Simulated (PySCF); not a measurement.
Mapped SMILES: `[CH2:1]=[C:2]1[CH2:3][SiH2:4][Se:5]1`; H(Xn) means a hydrogen on atom n. Ha(C1) is cis to C3; Hb(C1) is trans to C3.

Geometry: PBE0-D3(BJ)/def2-SVP; GIAO shifts from PySCF, gas phase, non-relativistic, averaged over equivalent atoms.

At PBE0/6-31G* (104 basis functions, 10 s wall time on 1 thread of an Arm Neoverse V1, shared host):
| atoms | δ (ppm) |
| --- | --- |
| C2 | 141.9 |
| C1 | 113.5 |
| C3 | 27.0 |
| Si4 | -5.2 |
| Se5 | 104.7 |
| H(Si4) | 5.26 |
| Ha(C1) | 5.23 |
| Hb(C1) | 5.14 |
| H(C3) | 2.74 |

References, each an isolated molecule treated in the same way: $^{13}$C (σref 194.14), $^{29}$Si (σref 418.09), $^{1}$H (σref 31.96) vs TMS; $^{77}$Se (σref 1923.20) vs Me2Se.

Task: Estimate the result of repeating the calculation with KT3/pcSseg-2.

Result: 
| atoms | δ at KT3/pcSseg-2 | change |
| --- | --- | --- |
| C2 | 152.5 | +10.6 |
| C1 | 114.2 | +0.7 |
| C3 | 31.6 | +4.6 |
| Si4 | -36.0 | -30.8 |
| Se5 | 117.7 | +13.0 |
| H(Si4) | 5.22 | -0.04 |
| Ha(C1) | 5.30 | +0.07 |
| Hb(C1) | 5.16 | +0.02 |
| H(C3) | 3.14 | +0.40 |

Scale: $^{13}$C (σ = 181.31 ppm) and $^{29}$Si (σ = 358.24 ppm) and $^{1}$H (σ = 31.35 ppm) against TMS; $^{77}$Se (σ = 1700.49 ppm) vs Me2Se (reference shieldings calculated alike).

The largest change is at Si4 (silicon bonded to C, Se, 2 H, in a 4-membered ring). Cost: 298 basis functions, 60 s wall time on 1 thread of an Arm Neoverse V1, shared host. The order of the carbon signals is the same at both levels.

Relativistic effects, spin–orbit coupling among them, are left out; they matter for Se and for the light atoms bonded to it.
